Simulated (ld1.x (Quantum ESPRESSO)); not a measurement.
# revPBE ultrasoft dataset for Bi, scalar-relativistic all-electron reference.

Input for ld1.x (Quantum ESPRESSO) 7.5:

```
&input
   title='Bi', zed=83., rel=1, dft='REVPBE', iswitch=3,
   config='[Xe] 4f14 5d10 6s2 6p2',
   nld=3, rlderiv=2.25, eminld=-14.0, emaxld=5.0, deld=0.04
 /
 &inputp
   pseudotype=3, tm=.true., lloc=-1, rcloc=1.00,
   nlcc=.true.,
   which_augfun='PSQ', rmatch_augfun=1.25,
   file_pseudopw='Bi.UPF', file_wfcaegen='ae.wfc', file_wfcncgen='nc.wfc', file_beta='beta', file_chi='chi', file_wfcusgen='us.wfc'
 /
6
5S  1  0   2.00   0.00  1.10  1.30  0.0
6S  2  0   2.00   0.00  1.10  1.30  0.0
5P  2  1   6.00   0.00  1.20  1.60  0.0
6P  3  1   2.00   0.00  1.20  1.60  0.0
5D  3  2  10.00   0.00  1.95  2.05  0.0
5D  3  2   0.00  -2.20  1.95  2.05  0.0
 &test
   configts(1)='5s2 5p6 5d10 6s2 6p2'
 /
```

Command:

```bash
ld1.x < Bi.in > Bi.out
```

Resulting log (shortened: banner, matrices, multipoles, cross overlaps and the repeated all-electron block are left out):

```
[... start of the log left out ...]
     s(4F/4F) =  1.000000  <r> =   0.4410  <r2> =    0.2321  r(max) =   0.3434
     s(5D/5D) =  1.000000  <r> =   1.2310  <r2> =    1.7525  r(max) =   1.0316
     s(6S/6S) =  1.000000  <r> =   2.1217  <r2> =    5.0704  r(max) =   1.8564
     s(6P/6P) =  1.000000  <r> =   2.8013  <r2> =    8.9350  r(max) =   2.3541

     ------------------------ End of All-electron run ------------------------

     --------------------- Generating US pseudopotential ---------------------

      Generating local potential from pseudized AE potential:
      Matching radius rcloc =   1.0000

      Local pseudo, rcloc= 1.006 Estimated cut-off energy=    24.50 Ry

      Computing core charge for nlcc:

       r > 0.66 : true rho core
       r < 0.66 : rho core = a sin(br)/r    a=  74.22  b=   4.09

      Integrated core pseudo-charge :  15.55
      Wfc-us  5S rcutus= 1.292  Estimated cut-off energy=    33.30 Ry
      Wfc-us  6S rcutus= 1.292  Estimated cut-off energy=    66.47 Ry
      Wfc-us  5P rcutus= 1.618  Estimated cut-off energy=    33.60 Ry
      Wfc-us  6P rcutus= 1.618  Estimated cut-off energy=    62.58 Ry
      Wfc-us  5D rcutus= 2.026  Estimated cut-off energy=    29.64 Ry
      Wfc-us  5D rcutus= 2.026  Estimated cut-off energy=    35.98 Ry

     Q pseudized with Bessel functions
     Expected ecutrho=     244.2654 due to l1=  2   l2=  2

 %%%%%%%%%%%%%%%%%%%%%%%%%%%%%%%%%%%%%%%%%%%%%%%%%%%%%%%%%%%%%%%%%%%%%%%%%%%%%%
     Error in routine chargeps (1):
     negative rho
 %%%%%%%%%%%%%%%%%%%%%%%%%%%%%%%%%%%%%%%%%%%%%%%%%%%%%%%%%%%%%%%%%%%%%%%%%%%%%%

     stopping ...
```

The run stopped because the spherical valence density built from the smooth waves and the augmentation charge turned negative at some radius.

The run took about 0.16 s on one core of a shared server CPU.
